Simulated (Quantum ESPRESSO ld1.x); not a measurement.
Values are calculated unless marked as measured or tabulated.
Species: Lr IV. Configuration: [Rn] 5f12 6d2 (not the ground configuration). Level of theory: Dirac Kohn-Sham, LDA (Slater exchange, VWN5 correlation), spin-unpolarised, spherical densities, point nucleus; open shells fill j = l - 1/2 first (ld1.x of Quantum ESPRESSO 7.5). Some entries of the table are withheld. Estimate them.

| orbital | occ. | eigenvalue (hartree) | <r^2> (bohr^2) |
|---|---|---|---|
| 1s1/2 | 2 | -5651.12 | 0.0001858 |
| 2s1/2 | 2 | -1105.10 | 0.002686 |
| 2p1/2 | 2 | -1068.71 | 0.001799 |
| 2p3/2 | 4 | -817.387 | 0.002954 |
| 3s1/2 | 2 | (1) | 0.01754 |
| 3p1/2 | 2 | (2) | 0.01557 |
| 3p3/2 | 4 | (3) | 0.02158 |
| 3d3/2 | 4 | -189.100 | 0.01595 |
| 3d5/2 | 6 | -177.954 | 0.01751 |
| 4s1/2 | 2 | -79.4093 | 0.07963 |
| 4p1/2 | 2 | -71.8270 | 0.07836 |
| 4p3/2 | 4 | -55.4192 | 0.1037 |
| 4d3/2 | 4 | -43.8519 | 0.1001 |
| 4d5/2 | 6 | -41.0015 | 0.1077 |
| 4f5/2 | 6 | -25.7477 | 0.09575 |
| 4f7/2 | 8 | -24.9417 | 0.09916 |
| 5s1/2 | 2 | -19.6890 | 0.3196 |
| 5p1/2 | 2 | -16.5105 | 0.3386 |
| 5p3/2 | 4 | -12.1112 | 0.4481 |
| 5d3/2 | 4 | -7.55795 | 0.5305 |
| 5d5/2 | 6 | -6.91191 | 0.5737 |
| 6s1/2 | 2 | -3.85941 | 1.477 |
| 6p1/2 | 2 | -2.85989 | 1.785 |
| 6p3/2 | 4 | -2.10331 | 2.548 |
| 5f5/2 | 6 | -1.80686 | 1.024 |
| 5f7/2 | 6 | -1.70054 | 1.084 |
| 6d3/2 | 2 | -1.03431 | 4.762 |
| 6d5/2 | 0 | -0.97728 | 5.235 |

Answer. 
(1) 3s1/2 eigenvalue (hartree): -289.558
(2) 3p1/2 eigenvalue (hartree): -273.170
(3) 3p3/2 eigenvalue (hartree): -213.563

The calculation behind this needed 1 s on one thread (processor not recorded).
